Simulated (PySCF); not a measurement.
Why did this PySCF run fail?

```python
from pyscf import gto, scf, mp

mol = gto.M(
    atom='Na 0 0 0; At 0 0 2.79',
    basis='def2-tzvp',
    charge=0,
    spin=0,
    verbose=3,
)
mf = scf.RHF(mol)
mf.kernel()
mp.MP2(mf, frozen=5).kernel()
mf.dip_moment()
print('orbital energies (hartree):', mf.mo_energy[..., max(0, mol.nelec[1]-3):mol.nelec[0]+3].round(4))
```

```bash
$ OMP_NUM_THREADS=1 python input.py
```

The log, shortened:

```
WARN: ECP not specified. The basis set def2-tzvp include an ECP. Recommended ECP: def2-TZVP.

SCF not converged.
SCF energy = -4912.1868405782
Traceback (most recent call last):
  File "pyscf/lib/diis.py", line 261, in extrapolate
    c = numpy.linalg.solve(h, g)
        ^^^^^^^^^^^^^^^^^^^^^^^^
  File "numpy/linalg/_linalg.py", line 463, in solve
    r = gufunc(a, b, signature=signature)
        ^^^^^^^^^^^^^^^^^^^^^^^^^^^^^^^^^
  File "numpy/linalg/_linalg.py", line 144, in _raise_linalgerror_singular
    raise LinAlgError("Singular matrix")

During handling of the above exception, another exception occurred:

Traceback (most recent call last):
  File "input.py", line 12, in <module>
    mp.MP2(mf, frozen=5).kernel()
  File "pyscf/mp/mp2.py", line 641, in kernel
    self.converged, self.e_corr, self.t2 = _iterative_kernel(self, eris)
                                           ^^^^^^^^^^^^^^^^^^^^^^^^^^^^^
  File "pyscf/mp/mp2.py", line 96, in _iterative_kernel
    t2new = adiis.update(t2new)
            ^^^^^^^^^^^^^^^^^^^
  File "pyscf/lib/diis.py", line 237, in update
    self._xprev = xnew = self.extrapolate(nd)
                         ^^^^^^^^^^^^^^^^^^^^
  File "pyscf/lib/diis.py", line 262, in extrapolate
    except numpy.linalg.linalg.LinAlgError as e:
           ^^^^^^^^^^^^^^^^^^^
AttributeError: module 'numpy.linalg' has no attribute 'linalg'. Did you mean: '_linalg'?
```

Task: Which setting is at fault, why, and what does a mended input give?

Result: The core potential (off): this valence basis has no functions for the core electrons, which the core potential should remove. With this edit
```diff
+     ecp={'At': 'def2-tzvp'},
```
the run finishes: E(SCF) = -423.291234 Eh, E(MP2) − E(SCF) = -0.69155 Eh, μz(SCF) = -9.43 D.

Stability towards an unrestricted solution was not tested. The bond length is a typed value, not an optimised one.

Run times: of two timed runs behind this (inputs of 2 atoms; 1 unconverged or failed), the shorter lasted 1.7 s of wall time and the longer 4 s, on one thread of Arm Neoverse V2. The hosts were shared with other jobs.
